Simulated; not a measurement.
**Molecular dynamics of CH$_{6}$FPSSi**

Input file:

```yaml
crystal:
  periodic: [false, false, false]
  atoms:
    - { symbol: C, position_ang: [-1.658007, 0.363894, 1.321964] }
    - { symbol: Si, position_ang: [0.021423, 0.490655, 0.490167] }
    - { symbol: F, position_ang: [1.207565, 0.413957, 1.626769] }
    - { symbol: S, position_ang: [0.190391, -1.120235, -0.897265] }
    - { symbol: P, position_ang: [2.002731, -0.478981, -1.871344] }
    - { symbol: H, position_ang: [-2.461756, 0.509145, 0.591785] }
    - { symbol: H, position_ang: [-1.806471, -0.615064, 1.790238] }
    - { symbol: H, position_ang: [-1.772875, 1.1276, 2.09935] }
    - { symbol: H, position_ang: [0.142341, 1.780269, -0.179706] }
    - { symbol: H, position_ang: [1.551015, -0.791897, -3.177068] }
    - { symbol: H, position_ang: [2.649143, -1.736244, -1.774291] }
basis:
  gaussian: { orbitals: STO-3G }
hamiltonian:
  xc: r2scan
  dispersion: d4
md:
  timestep: 0.25
  n_steps: 363
  ensemble: nvt_nose_hoover
  temperature: 700.0
  initial_velocities: maxwell_boltzmann
  seed: 851172
  nose_hoover: { tau: 300.0, chain_length: 3 }
scf:
  lower_state_search: "off"
```

Launched with:

```bash
$ dft run input.yaml --threads 1 --pin off --max-ram 2048MiB --backend cpu --events-out ev --progress --plain --runs-dir out
```

It starts from a relaxed structure.

Output, in part (step lines, the closing report, with atoms numbered from 0):

```
md step     0: t =     0.00 fs  T =   700.0 K  F+E_penalty+E_count = -31483.61975030 eV  E_kin = 0.814338 eV  conserved = -31482.80541231 eV  (13 SCF iters)
md step     1: t =     0.25 fs  T =   697.3 K  F+E_penalty+E_count = -31483.61663730 eV  E_kin = 0.811225 eV  conserved = -31482.80541252 eV  (12 SCF iters)
md step     2: t =     0.50 fs  T =   689.6 K  F+E_penalty+E_count = -31483.60758635 eV  E_kin = 0.802196 eV  conserved = -31482.80539060 eV  (12 SCF iters)
md step     3: t =     0.75 fs  T =   677.0 K  F+E_penalty+E_count = -31483.59298548 eV  E_kin = 0.787638 eV  conserved = -31482.80534734 eV  (12 SCF iters)
md step     4: t =     1.00 fs  T =   660.4 K  F+E_penalty+E_count = -31483.57356169 eV  E_kin = 0.768277 eV  conserved = -31482.80528467 eV  (12 SCF iters)
md step     5: t =     1.25 fs  T =   640.5 K  F+E_penalty+E_count = -31483.55034611 eV  E_kin = 0.745140 eV  conserved = -31482.80520646 eV  (12 SCF iters)
md step     6: t =     1.50 fs  T =   618.5 K  F+E_penalty+E_count = -31483.52460830 eV  E_kin = 0.719490 eV  conserved = -31482.80511866 eV  (12 SCF iters)
md step     7: t =     1.75 fs  T =   595.5 K  F+E_penalty+E_count = -31483.49776282 eV  E_kin = 0.692735 eV  conserved = -31482.80502857 eV  (12 SCF iters)
[... lines left out ...]
md step   360: t =    90.00 fs  T =   307.4 K  F+E_penalty+E_count = -31483.14626551 eV  E_kin = 0.357595 eV  conserved = -31482.80481990 eV  (12 SCF iters)
md step   361: t =    90.25 fs  T =   304.8 K  F+E_penalty+E_count = -31483.14322336 eV  E_kin = 0.354613 eV  conserved = -31482.80484981 eV  (12 SCF iters)
md step   362: t =    90.50 fs  T =   304.9 K  F+E_penalty+E_count = -31483.14324823 eV  E_kin = 0.354683 eV  conserved = -31482.80489400 eV  (12 SCF iters)
md step   363: t =    90.75 fs  T =   307.0 K  F+E_penalty+E_count = -31483.14563918 eV  E_kin = 0.357111 eV  conserved = -31482.80494683 eV  (12 SCF iters)
Total energy: -31483.14564594 eV, -1156.9842624457 hartree
Atom 0 at    -1.516115     0.041787     1.450585 Å, force    -1.334463     0.187796     0.905812 eV/Å
Atom 1 at    -0.024772     0.596503     0.519940 Å, force     1.332951    -0.513431    -0.593237 eV/Å
Atom 2 at     1.143657     0.546897     1.693971 Å, force     0.096841     0.018081    -0.558099 eV/Å
Atom 3 at     0.139672    -0.917103    -1.047329 Å, force    -1.277112     0.172631     0.704787 eV/Å
Atom 4 at     2.061937    -0.682460    -1.875727 Å, force     0.719328     1.866162    -0.429666 eV/Å
Atom 5 at    -2.306960     0.777103     1.631546 Å, force     0.017585     0.347084    -0.557405 eV/Å
Atom 6 at    -1.993055    -0.812880     0.952169 Å, force     0.133908    -0.085611     0.351292 eV/Å
Atom 7 at    -1.221683    -0.211954     2.485612 Å, force     0.158613    -0.529164    -0.517974 eV/Å
Atom 8 at     0.015407     1.935017    -0.061774 Å, force    -0.246708     0.036756     0.126935 eV/Å
Atom 9 at     1.892655    -1.408906    -3.061346 Å, force    -0.674370     0.031541    -0.430169 eV/Å
Atom 10 at     2.509759    -1.829453    -1.317087 Å, force     1.073427    -1.531845     0.997726 eV/Å
Dipole moment:    -0.055041     0.063088    -0.017823 e Å
```

The steps, from the saved trajectory:

| time (fs) | T (K) | potential energy less start (eV) | conserved less start (meV/atom) |
| --- | --- | --- | --- |
| 0.0 | 700 | 0.000 | 0.00 |
| 3.0 | 505 | 0.228 | 0.06 |
| 6.0 | 439 | 0.304 | 0.02 |
| 9.0 | 302 | 0.464 | 0.05 |
| 12.0 | 398 | 0.352 | 0.02 |
| 15.0 | 380 | 0.373 | 0.05 |
| 18.0 | 513 | 0.218 | 0.01 |
| 21.0 | 382 | 0.372 | 0.05 |
| 24.0 | 383 | 0.370 | 0.02 |
| 27.0 | 278 | 0.493 | 0.06 |
| 30.0 | 413 | 0.335 | 0.01 |
| 33.0 | 355 | 0.404 | 0.05 |
| 36.0 | 419 | 0.330 | 0.03 |
| 39.0 | 315 | 0.451 | 0.04 |
| 42.0 | 245 | 0.533 | 0.03 |
| 45.0 | 188 | 0.599 | 0.05 |
| 48.0 | 295 | 0.476 | 0.03 |
| 51.0 | 373 | 0.386 | 0.03 |
| 54.0 | 408 | 0.345 | 0.03 |
| 57.0 | 409 | 0.346 | 0.03 |
| 60.0 | 327 | 0.442 | 0.05 |
| 63.0 | 327 | 0.442 | 0.03 |
| 66.0 | 335 | 0.434 | 0.03 |
| 69.0 | 348 | 0.419 | 0.03 |
| 72.0 | 280 | 0.499 | 0.04 |
| 75.0 | 330 | 0.442 | 0.02 |
| 78.0 | 231 | 0.557 | 0.05 |
| 81.0 | 296 | 0.483 | 0.02 |
| 84.0 | 297 | 0.482 | 0.05 |
| 87.0 | 460 | 0.294 | 0.01 |
| 90.0 | 307 | 0.473 | 0.05 |

All steps were run. The conserved energy stayed within 0.062 meV per atom of its start (net change 0.042 meV per atom), so the integration is sound. The mean temperature of the second half is 53 % below the set value. A run of 0.091 ps of so small a system gives no equilibrium averages. Limits of this set-up: minimal basis.

The same pairs are bonded in the first frame and the last. Pairs count as bonded within 1.25 times the sum of covalent radii (0.12 Å more for H–H).

Last frame:

```xyz
11
Properties=species:S:1:pos:R:3
C -1.516 0.042 1.451
Si -0.025 0.597 0.520
F 1.144 0.547 1.694
S 0.140 -0.917 -1.047
P 2.062 -0.682 -1.876
H -2.307 0.777 1.631
H -1.993 -0.813 0.952
H -1.222 -0.212 2.486
H 0.015 1.935 -0.062
H 1.893 -1.409 -3.061
H 2.510 -1.829 -1.317
```

Time of the run: 8.6 min on 1 thread of Intel(R) Xeon(R) 6975P-C (Granite Rapids) (shared host), peak memory 0.11 GiB.
